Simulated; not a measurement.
A set of 12 reactions (redistribution), with CCSD(T)/CBS values in kJ/mol:

```
                                                                                             reaction      ΔE
                            `[SiH3][SiH2][SnH3]` + `C[SiH]1CO1` → `[SiH3][SnH3]` + `[SiH3]C[SiH]1CO1`     6.9
                                        `OB([SiH3])C(F)Cl` + `F[SiH3]` → `OB[SiH3]` + `F[SiH2]C(F)Cl`    21.8
                                      `C[SiH2]B(F)Cl` + `C[CH2][GeH3]` → `CCB(F)Cl` + `C[SiH2][GeH3]`   -61.7
                            `C[NH][Al]([Cl])[Cl]` + `C=C[SiH2]N` → `C[NH][AlH][Cl]` + `C=C[SiH](N)Cl`    39.6
                             `[Cl][SnH3]` + `Cl[CH2][AlH][SeH]` → `[Cl][SnH2][SeH]` + `[AlH2][CH2]Cl`    51.4
                     `C[O][GaH][SH]` + `CO[CH2][AlH][CH3]` → `C[O][Ga]([SH])[O]C` + `[CH3][AlH][CH3]`  -155.0
                                 `C#[C][Zr]([F])([F])[F]` + `BCS` → `[F][Zr]([F])([F])[SH]` + `BCC#C`   -96.4
                                `F[SiH2][TeH]` + `FCO[SiH2][SeH]` → `[SeH][SiH2][TeH]` + `FCO[SiH2]F`   -12.7
                                  `Cl[SiH2]B1CN1` + `O[CH2][GaH2]` → `Cl[SiH2][CH2][GaH2]` + `OB1CN1`  -253.0
                                        `ClB(Cl)Br` + `[InH2][B]1CN1` → `ClB(Cl)B1CN1` + `[Br][InH2]`   -75.7
                `[O]=[Mo]([F])([F])=[S]` + `C[SiH](N)Br` → `[CH3][Mo](=[O])([F])=[S]` + `N[SiH](F)Br`   -35.9
`[F][Ti]([F])([F])[SH]` + `C[O][SnH]([CH3])[SeH]` → `[F][Ti]([F])([F])[SeH]` + `C[O][SnH]([CH3])[SH]`    11.5
```

Gas-phase electronic energies from the program, PBE0-D4/def2-TZVP geometries. CCSD(T)/CBS adds triple-zeta CCSD(T) − MP2 to the extrapolated MP2 energy (def2 sets, frozen cores). This one scheme is used for every species. DFT in def2-TZVPP. B3LYP here is the variant with VWN-RPA as its local correlation; programs differ in this. Elements past krypton have def2 core potentials. For Br, Ga, Ge, In, Mo, Se, Sn, Te, Ti, Zr outer-core shells are correlated without core-valence functions, which leaves a few kJ/mol of doubt a bond. Scalar relativity is left out up to krypton. Each species was taken in one conformer, which may not be the lowest. Close contacts that the SMILES don't draw, and that count in the energies: Ga···Cl 2.78 Å in `Cl[SiH2][CH2][GaH2]`.

(1) Give the mean, mean absolute and largest difference (level minus CCSD(T)/CBS, kJ/mol) for: PBE-D4, B3LYP-D4, ωB97X-V, ωB97M-V, B2PLYP, r2SCAN, HF/def2-TZVPP, MP2/def2-TZVPP, SCS-MP2/def2-TZVPP, CCSD(T)/def2-TZVPP, MP2/def2-QZVPP, SCS-MP2/def2-QZVPP, HF/CBS(def2), CCSD/CBS(def2). (Estimate.)

The largest T1 diagnostic in the set is 0.025, for `[CH3][Mo](=[O])([F])=[S]` (customary mark 0.02).

CCSD(T)/CBS is a level of theory with its own doubt, and the functionals carry their triple-zeta basis error, so these figures describe this set and don't rank the functionals.

Results:

(1) The calculation gave: 
```
             level  mean  mean absolute  largest
            PBE-D4   5.3            7.9     30.2
          B3LYP-D4   1.5            4.6     15.4
           ωB97X-V   2.3            4.1     17.0
           ωB97M-V   0.8            3.9     11.2
            B2PLYP   0.6            2.9     13.7
            r2SCAN   1.7            5.9     23.5
     HF/def2-TZVPP  -3.9            7.1    -30.3
    MP2/def2-TZVPP  -0.5            5.0    -12.0
SCS-MP2/def2-TZVPP   0.4            3.5     -7.1
CCSD(T)/def2-TZVPP   1.6            2.3      7.1
    MP2/def2-QZVPP  -1.5            4.2    -12.8
SCS-MP2/def2-QZVPP  -0.6            2.6     -6.5
      HF/CBS(def2)  -4.4            7.5    -30.7
    CCSD/CBS(def2)  -1.1            1.8     -6.5
```

Wall times of runs on species here (4 to 14 atoms): PBE-D4/def2-TZVPP single point (48 runs), 0.65 to 8 s each on 2 to 4 threads, plus one NVIDIA H100 GPU for 3 of the runs; B3LYP-D4/def2-TZVPP single point (48 runs), 0.85 to 17 s each on 2 to 4 threads, plus one NVIDIA H100 GPU for 3 of the runs; B97M-V/def2-TZVPP single point (39 runs), 2.6 to 22 s each on 2 to 4 threads; MP2/def2-QZVPP single point (44 runs), 3.7 to 51 s each on 2 to 4 threads, plus one NVIDIA H100 GPU for 3 of the runs; PBE0-D4/def2-TZVP relaxation (48 runs), 2.8 to 92 s each on 2 to 4 threads, plus one NVIDIA H100 GPU for 3 of the runs; PBE0-D4/def2-TZVP vibrational analysis (39 runs), 7.5 s to 5.3 min each on 2 to 4 threads. They ran on various AMD EPYC, Arm Neoverse and Intel Xeon processors (where recorded). Some hosts and some GPUs were shared, and the program was a development build.
